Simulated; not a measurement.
Reaction (formal exchange of groups at a B–C bond): `OB(Cl)C=S` + `CC#C[SiH2]C` → `C[SiH2]B(O)Cl` + `CC#CC=S`

Gas-phase electronic energies from the program, PBE0-D4/def2-TZVP geometries. CCSD(T)/CBS adds triple-zeta CCSD(T) − MP2 to the extrapolated MP2 energy (def2 sets, frozen cores). DFT in def2-TZVPP. B3LYP here is the variant with VWN-RPA as its local correlation; programs differ in this. Each species was taken in one conformer, which may not be the lowest.

```
             level  ΔE (kcal/mol)  difference from CCSD(T)/CBS
            PBE-D4           13.7                         -6.9
         r2SCAN-D4           16.4                         -4.2
           PBE0-D4           16.0                         -4.6
          B3LYP-D4           17.1                         -3.5
           ωB97X-V           19.2                         -1.4
           ωB97M-V           20.7                          0.1
               PBE           13.6                         -7.0
              PBE0           16.0                         -4.6
             B3LYP           17.0                         -3.6
    MP2/def2-TZVPP           21.1                          0.5
SCS-MP2/def2-TZVPP           21.5                          0.9
CCSD(T)/def2-TZVPP           20.5                         -0.1
    MP2/def2-QZVPP           21.1                          0.5
SCS-MP2/def2-QZVPP           21.6                          1.0
      HF/CBS(def2)           22.6                          2.0
    CCSD/CBS(def2)           21.2                          0.6
       CCSD(T)/CBS           20.6                            0
```

Largest T1 diagnostic among the species: 0.016.

In def2-TZVPP, CCSD(T) changes the Hartree–Fock value by −2.0 kcal/mol (the triples alone add −0.7 kcal/mol) and MP2 changes it by −1.5 kcal/mol. From PBE to PBE0 (25 % exact exchange), in def2-TZVPP and without D4, ΔE moves by +2.3 kcal/mol.

CCSD(T)/CBS has its own doubt, a few kJ/mol and more with outer-core shells, so smaller differences from it don't rank the levels.

Wall-clock times of runs on species here (7 to 13 atoms): PBE-D4/def2-TZVPP single point (4 runs), 2.1 to 3.8 s each on 2 to 4 threads; B3LYP-D4/def2-TZVPP single point (4 runs), 3.7 to 7 s each on 2 to 4 threads; wB97X-V/def2-TZVPP single point (4 runs), 6.5 to 12 s each on 2 to 4 threads; B97M-V/def2-TZVPP single point (2 runs), 12 to 15 s each on 2 threads; PBE0-D4/def2-TZVP relaxation (4 runs), 20 to 50 s each on 2 to 4 threads; PBE0-D4/def2-TZVP vibrational analysis (2 runs), 2.4 to 3.3 min each on 2 threads. They ran on Arm Neoverse V1 or Arm Neoverse V2. The hosts were shared, so the times are rough. The program was a development build.
